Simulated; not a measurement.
Yb I, configuration [Xe] 4f14 6s2.

All-electron calculation, Dirac Kohn-Sham, exchange-only B88, spin-unpolarised, spherical densities, finite nucleus; Fermi nuclear charge, rms radius 5.3108 fm. Program: a radial shooting solver on a logarithmic mesh with Libxc functionals.

Energy parts (hartree):
total: -14071.4370
kinetic: 15632.2346
electron-nucleus: -34946.1112
Hartree: 5534.1619
exchange: -291.7222

Orbitals (lengths in bohr, moments of r in powers of bohr; r(max) is where P^2 peaks):
| orbital | occ. | eigenvalue (hartree) | r(max) | small-component weight |
|---|---|---|---|---|
| 1s1/2 | 2 | -2247.437 | 0.01237 | 6.90e-02 |
| 2s1/2 | 2 | -380.5345 | 0.07077 | 1.55e-02 |
| 2p1/2 | 2 | -363.0290 | 0.05296 | 1.55e-02 |
| 2p3/2 | 4 | -324.5394 | 0.05938 | 1.42e-02 |
| 3s1/2 | 2 | -85.73515 | 0.1997 | 5.03e-03 |
| 3p1/2 | 2 | -77.99630 | 0.1874 | 4.97e-03 |
| 3p3/2 | 4 | -69.82750 | 0.2008 | 4.59e-03 |
| 3d3/2 | 4 | -56.63150 | 0.1580 | 4.47e-03 |
| 3d5/2 | 6 | -54.84652 | 0.1618 | 4.36e-03 |
| 4s1/2 | 2 | -16.83104 | 0.4555 | 1.63e-03 |
| 4p1/2 | 2 | -13.69794 | 0.4568 | 1.54e-03 |
| 4p3/2 | 4 | -11.84716 | 0.4852 | 1.39e-03 |
| 4d3/2 | 4 | -6.68987 | 0.4858 | 1.20e-03 |
| 4d5/2 | 6 | -6.35294 | 0.4950 | 1.16e-03 |
| 4f5/2 | 6 | -0.10132 | 0.4800 | 7.07e-04 |
| 4f7/2 | 8 | -0.05299 | 0.4856 | 6.84e-04 |
| 5s1/2 | 2 | -1.97728 | 1.071 | 3.23e-04 |
| 5p1/2 | 2 | -1.13247 | 1.170 | 2.50e-04 |
| 5p3/2 | 4 | -0.90918 | 1.262 | 2.12e-04 |
| 6s1/2 | 2 | -0.12224 | 3.282 | 2.74e-05 |

The highest occupied level is 4f7/2 at -1.442 eV. The density falls to 0.001 e/bohr^3 at r = 5.07 bohr.

Time and hardware: the run behind this took 0.35 s of wall time on one thread of Arm Neoverse V2. The host was shared, so the time is rough.
